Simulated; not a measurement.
The gradient vanishes at this geometry of H5N, reached from a start meant as NH5, here in pieces H4N + H.

```xyz
6

N      0.0000     0.0000     0.3003
H      0.0000     0.0000     1.3668
H     -0.0001     0.0000    -1.8976
H      0.9199     0.0000    -0.2175
H     -0.4599     0.7966    -0.2177
H     -0.4599    -0.7966    -0.2177
```
Charge 0, spin multiplicity 1.

Q: Minimum or saddle, according to PBE/6-31G, restricted as run?

A: Saddle of order 2, 648i, 647i cm⁻¹. Vibrational wavenumbers (cm⁻¹): 648i, 647i, 1084, 1226, 1226, 1368 (the lowest ones). The lowest imaginary mode moves mainly H3, H5, H6. Stepping along the imaginary modes and relaxing lowers the energy by 2.69 eV: it ends as a complex of H3N + H2 (closest contact N1···H4 2.4 Å), SMILES N.[H][H], and the point group is then C3v (minimum of the loosely bound pieces). At the end point: Distances between the pieces and their soft modes are only loosely converged.
